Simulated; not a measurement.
Al11+, configuration 1s1 2s1 (not the ground configuration).

Method: scalar-relativistic Kohn-Sham, BLYP, spin-polarised, spherical densities, finite nucleus; open shells are filled with parallel spins first; Fermi nuclear charge, rms radius 3.061 fm; computed with a radial shooting solver on a logarithmic mesh with Libxc functionals.

Energy parts (hartree):
total: -103.46443
kinetic: 103.91053
electron-nucleus: -209.74160
Hartree: 7.62781
exchange-correlation: -5.26118

Orbitals (lengths in bohr, moments of r in powers of bohr; <r^-3> diverges for s and p1/2):
| orbital | occ. | eigenvalue (hartree) | <r> | <r^2> | <r^-3> |
|---|---|---|---|---|---|
| 1s up | 1 | -79.16832 | 0.1156 | 0.01787 | - |
| 2s up | 1 | -18.09563 | 0.4797 | 0.2685 | - |

The highest occupied level is 2s up at -492.41 eV. The electron density at the nucleus is 833.9 e/bohr^3 (large components only).

Cost: the run behind this needed 0.17 s (wall time) on one thread (processor not recorded).
